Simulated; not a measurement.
One geometry of `C#[C][GeH2][GaH2]`, several functionals.

```yaml
crystal:
  periodic: [false, false, false]
  atoms:
    - {symbol: C, position_ang: [2.348058, -0.467580, -0.731057]}
    - {symbol: C, position_ang: [1.289632, 0.107060, -0.655621]}
    - {symbol: Ge, position_ang: [-0.431687, 0.904226, -0.436803]}
    - {symbol: Ga, position_ang: [-1.527975, -0.628757, 1.126994]}
    - {symbol: H, position_ang: [3.289930, -0.960029, -0.811387]}
    - {symbol: H, position_ang: [-0.206996, 2.333026, 0.087266]}
    - {symbol: H, position_ang: [-1.071833, 0.992832, -1.832857]}
    - {symbol: H, position_ang: [-2.316947, -1.870659, 0.579830]}
    - {symbol: H, position_ang: [-1.372184, -0.410120, 2.673635]}
basis:
  gaussian: {orbitals: def2-TZVPP}
hamiltonian: {xc: {name: B97M-V}}
output: {orbitals: {seedname: orbitals}}
```

```sh
$ dft run in.yaml --threads 4 --pin off --events-out ev --progress --plain --max-ram 10444MiB
```

Shortened log:

```
Functional definition: B97M-V
1381 factors; their error is unknown
mean field evaluation 1: about -111022.5144 eV, gradient 5.6e1 eV
mean field evaluation 2: about -110971.9482 eV, gradient 1.2e2 eV
mean field evaluation 4: about -111029.2635 eV, gradient 1.6e1 eV
mean field evaluation 8: about -111029.8697 eV, gradient 1.3e-1 eV
mean field evaluation 16: about -111029.8468 eV, gradient 1.1e-3 eV
mean field -111029.84682161 eV, -4080.2716119610 hartree, gradient 5.4e-5 eV, S^2 0.000000; 0 other end points of the search recorded, 0 dependent functions left out
reference -111029.84689195 eV, -4080.2716145459 hartree; 40, 40 occupied and 188, 188 virtual orbitals, 1381 factors
Total energy: -111029.84689195 eV, -4080.2716145459 hartree
```

Hardware: 4 threads of an Arm Neoverse V2 on a shared host. Wall time 8.5 s, peak host memory 0.39 GiB.

The same input with `hamiltonian: {xc: hse06, dispersion: d4}` (abridged; 2.9 s):

```
Functional definition: HSE06
mean field evaluation 16: about -111033.3120 eV, gradient 2.9e-4 eV
mean field -111033.31201636 eV, -4080.3989555194 hartree, gradient 4.8e-5 eV, S^2 0.000000
Total energy: -111033.47401449 eV, -4080.4049088408 hartree
```

Changing it to `hamiltonian: {xc: {name: BHLYP}, dispersion: d4}` (abridged; 2.8 s):

```
Functional definition: BHLYP
mean field evaluation 16: about -111047.6608 eV, gradient 1.8e-4 eV
mean field -111047.66084805 eV, -4080.9262653577 hartree, gradient 4.0e-5 eV, S^2 0.000000
Total energy: -111047.94776228 eV, -4080.9368092614 hartree
```

With the line `hamiltonian: {xc: {name: PBE-QIDH}}` (abridged; 4.6 s):

```
Functional definition: PBE-QIDH
mean field evaluation 16: about -111006.8784 eV, gradient 4.2e-4 eV
mean field -111006.87839504 eV, -4079.4275378529 hartree, gradient 3.8e-6 eV, S^2 0.000000
20 core orbitals not correlated: weight in the atoms' cores, before any rotation towards them, 1.000 or more for the frozen orbitals, at most 0.000 for the correlated occupied ones
second order -24.47731466 eV of doubles, -0.00000000 eV of singles
Total energy: -111015.03751481 eV, -4079.7273799743 hartree
```

Changing it to `hamiltonian: {xc: {name: B2PLYP}}` (abridged; 4.6 s):

```
Functional definition: B2PLYP
mean field evaluation 16: about -111021.2251 eV, gradient 2.1e-4 eV
mean field -111021.22512676 eV, -4079.9547705194 hartree, gradient 8.7e-6 eV, S^2 0.000000
20 core orbitals not correlated: weight in the atoms' cores, before any rotation towards them, 1.000 or more for the frozen orbitals, at most 0.000 for the correlated occupied ones
second order -26.58307827 eV of doubles, -0.00000000 eV of singles
Total energy: -111028.40275285 eV, -4080.2185434128 hartree
```

Changing it to `hamiltonian: {xc: {name: r2SCAN0}, dispersion: d4}` (abridged; 4.2 s):

```
Functional definition: r2SCAN0
mean field evaluation 16: about -111046.8383 eV, gradient 2.3e-4 eV
mean field -111046.83829002 eV, -4080.8960369077 hartree, gradient 3.2e-5 eV, S^2 0.000000
Total energy: -111046.89603983 eV, -4080.8981591743 hartree
```

HSE06 is the plane-wave form, built on full-range PBE exchange.
